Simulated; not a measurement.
Program: an electronic-structure code. Geometries: PBE0-D4/def2-TZVP. ΔE: electronic, gas phase. CBS: MP2 limit from def2 TZ/QZ plus the TZ coupled-cluster correction, frozen cores. Functionals use def2-TZVPP. B3LYP here is the variant with VWN-RPA as its local correlation; programs differ in this. def2 core potentials past Kr. For In outer-core shells are correlated without core-valence functions, which leaves a few kJ/mol of doubt a bond. One conformer a species, not always the lowest.

Reaction (redistribution): `O[Si](O)(F)N[SiH2]Cl` + `CC(C)[NH][InH][F]` → `O[Si](O)(F)N[SiH2]F` + `CC(C)[NH][InH][Cl]`

`O[Si](O)(F)N[SiH2]Cl`:

Cartesian coordinates in Å:
```
O -1.601 0.487 -1.865
Si -0.218 0.355 -1.034
O 0.591 1.750 -1.258
F 0.687 -0.846 -1.550
N -0.571 -0.051 0.584
Si 0.283 -1.118 1.618
Cl 2.151 -0.373 2.102
H -1.598 1.060 -2.634
H 1.459 1.835 -0.858
H -1.231 0.558 1.048
H -0.475 -1.241 2.882
H 0.522 -2.418 0.964
```

`CC(C)[NH][InH][F]`:

Z-matrix (Å, degrees):
```
C
C 1 1.523
H 1 1.094 2 110.2
H 1 1.093 2 110.9 3 -119.4
H 1 1.094 2 111.3 3 120.5
C 2 1.515 1 110.9 3 -60.1
N 2 1.447 1 111.8 3 63.6
H 2 1.102 1 107.6 3 -177.2
H 6 1.094 2 111.2 1 -178.4
H 6 1.091 2 111.1 1 -58.3
H 6 1.097 2 110.6 1 60.9
In 7 1.989 2 130.2 1 -111.0
H 7 1.010 2 113.4 1 55.0
F 12 1.965 7 103.6 2 171.3
H 12 1.685 7 140.1 2 -12.4
```

`O[Si](O)(F)N[SiH2]F`:

Z-matrix (Å, degrees):
```
Si
O 1 1.628
F 1 1.591 2 108.9
O 1 1.620 2 106.3 3 -120.7
N 1 1.703 2 115.5 3 117.3
H 2 0.958 1 118.1 3 -54.6
H 4 0.958 1 117.3 2 30.8
Si 5 1.713 1 129.9 2 -114.6
H 5 1.011 1 114.9 2 61.0
F 8 1.602 5 111.3 1 81.5
H 8 1.480 5 108.1 1 -161.7
H 8 1.475 5 110.6 1 -36.7
```

`CC(C)[NH][InH][Cl]`:

```xyz
15

C     0.735    1.234    0.381
C    -0.508    0.578   -0.184
C    -0.448    0.517   -1.705
N    -0.697   -0.736    0.392
In    0.501   -1.825    1.551
Cl   -0.539   -3.914    1.784
H     0.683    1.311    1.471
H     0.860    2.242   -0.018
H     1.630    0.660    0.115
H    -1.367    1.212    0.090
H    -1.342    0.038   -2.112
H     0.421   -0.063   -2.026
H    -0.378    1.519   -2.138
H    -1.505   -1.220    0.029
H     1.954   -1.553    2.369
```

CCSD(T)/CBS gives -100.0 kJ/mol.

Problem. Another level gave -86.3 kJ/mol. Which?
A. B3LYP/def2-TZVPP
B. HF/def2-TZVPP
C. PBE-D4/def2-TZVPP
D. PBE0-D4/def2-TZVPP

Solution. C. PBE-D4 -86.3, B3LYP -100.0, PBE0-D4 -95.3, HF/def2-TZVPP -119.2 kJ/mol.

Largest T1 diagnostic among the species: 0.015.

From PBE to PBE0 (25 % exact exchange), in def2-TZVPP and without D4, ΔE moves by −8.8 kJ/mol. The D4 term adds +3.4 kJ/mol with B3LYP and +1.8 kJ/mol with PBE0; it sums over pairs of atoms, weighted by their polarisabilities, and B3LYP, whose exchange is more repulsive, gets the larger term.

CCSD(T)/CBS has its own doubt, a few kJ/mol and more with outer-core shells, so smaller differences from it don't rank the levels.

Wall times of runs on species here (12 to 15 atoms): PBE-D4/def2-TZVPP single point (4 runs), 4.4 to 7 s each; PBE0-D4/def2-TZVPP single point (4 runs), 4.1 to 12 s each; CCSD(T)/def2-TZVPP single point (4 runs), 8 to 27 s each; PBE0-D4/def2-TZVP relaxation (4 runs), 58 s to 2.4 min each. They ran on one NVIDIA H100 GPU, with 2 threads of AMD EPYC 7R13. The hosts and some GPUs were shared, so the times are rough. The program was a development build.
